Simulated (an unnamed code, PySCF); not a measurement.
Noncovalent pair: GeH4 (SMILES [GeH4]) (first 5 atoms) with CH4S (SMILES CS); geometry from B3LYP-D3(BJ)/def2-TZVP, rigid monomers moved along the line of their centres of mass till Ge1···S7 is 3.37 Å.
(charge 0, multiplicity 1):
```csv
atom,x (Å),y (Å),z (Å)
Ge,0.0000,0.1343,0.1620
H,-1.5239,0.2853,0.2258
H,0.4184,-1.2362,0.7158
H,0.6810,1.2449,0.9731
H,0.4596,0.2324,-1.3049
C,1.0754,-0.2571,3.6201
S,-0.7356,-0.1848,3.4371
H,1.5454,-0.6564,2.7237
H,1.4064,0.7702,3.7616
H,1.3607,-0.8428,4.4913
H,-0.9367,-1.4993,3.2511
```

Monomers are frozen at their geometry in the pair; levels with a basis set take the counterpoise correction. Rows marked so take none.

Frozen-core correlation. Filled d and f shells under p-block atoms count as core. CBS: X⁻³ extrapolation of the correlation energy, Hartree–Fock from the larger set. Rows in 6-31G* carry no dispersion term and start afresh at each structure (6-31G* with six Cartesian d functions); the Pople sets are all-electron and without relativity.

Programs: unnamed code (Gaussian basis) for Hartree–Fock, density functionals and correlated methods; PySCF for 6-31G* rows. Each number belongs to the level named beside it.

### Question
What interaction energy does MP2/CBS(def2-SVPD, def2-TZVPPD) + ΔCCSD(T)/def2-SVPD give?

### Answer
-3 kJ/mol

### Question
What interaction energy does HF/def2-SVPD give?

### Answer
16 kJ/mol

### Question
What is the computed interaction energy (BP86/6-31G* (no counterpoise))?

### Answer
8 kJ/mol

The unnamed code is a quantum-chemistry and plane-wave program.
